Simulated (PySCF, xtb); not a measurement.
Se(F)(SMe) (CH3FSSe), SMILES [Se](F)SC. The values are those of a single conformer.

Harmonic wavenumbers (cm⁻¹) from GFN2-xTB in xtb 6.7.1 at its own minimum, in rising order: 95, 103, 179, 203, 400, 456, 688, 933, 934, 1309, 1434, 1441, 3041, 3053, 3067.

### Question
What does PBE0-D3(BJ)/def2-SVP run with PySCF give at its own minimum? (An estimate is asked for; the answer gives what the named calculation found.)

### Answer
115, 124, 208, 236, 434, 638, 709, 956, 961, 1318, 1431, 1446, 3069, 3187, 3206. Paired by order, the mean absolute difference is 47 cm⁻¹ and the zero-point energies are 24.8 and 25.8 kcal/mol.
